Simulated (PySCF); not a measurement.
Predicted microwave data (PBE0-D3(BJ)/def2-SVP geometry optimisation, gas phase (PySCF)) for one isomer of C3H10SSi:

- Rotational constants: A = 8302, B = 1144, C = 1071 MHz
- Dipole components: |μa| = 0.20 D, |μb| = 1.24 D, |μc| = 0.26 D
- Inertial defect: -30.80 u·Å²
- κ: -0.98

Question: Which candidate fits, each taken in the one conformer that was computed?
A. `[CH3:1][CH2:2][CH2:3][S:4][SiH3:5]` with C1–C2–C3–S4 60°, C2–C3–S4–Si5 68°
B. `[CH3:1][S:2][CH2:3][CH2:4][SiH3:5]` with C1–S2–C3–C4 69°, S2–C3–C4–Si5 177°
C. `[SiH3:1][CH2:2][CH2:3][CH2:4][SH:5]` with Si1–C2–C3–C4 180°, C2–C3–C4–S5 -178°, C3–C4–S5–H -63°
D. `[CH3:1][CH:2]([CH3:3])[S:4][SiH3:5]` with C1–C2–S4–Si5 164°

Answer: B. It is CSCC[SiH3], a near-prolate asymmetric top, point group C1. The candidates at the same level (rigid rotor, commonest isotopes):

```
      SMILES  A (MHz)  B (MHz)  C (MHz)  μa (D)  μb (D)  μc (D)  Δ (u·Å²)  point group                        rotor
  CCCS[SiH3]     4768     1714     1550    0.93    0.83    1.00    -74.66           C1               asymmetric top
  [SiH3]CCCS    13057    875.6    845.4    0.76    0.71    0.78    -18.06            –  near-prolate asymmetric top
CC(C)S[SiH3]     5343     1794     1506    0.89    1.14    0.74    -40.69           C1               asymmetric top
  CSCC[SiH3]     8302     1144     1071    0.20    1.24    0.26    -30.80           C1  near-prolate asymmetric top
```

`[SiH3]CCCS` has A 57 % too high; `CCCS[SiH3]` has B 50 % too high; `CC(C)S[SiH3]` has B 57 % too high. No structure here is proved a minimum.

Timing: 4 timed runs behind this (PBE0-D3(BJ)/def2-SVP geometry optimisation; inputs of 15 atoms) took 26 to 70 s of wall time each, on one thread of Arm Neoverse V1 (where recorded). Some hosts were shared, so the times are rough.
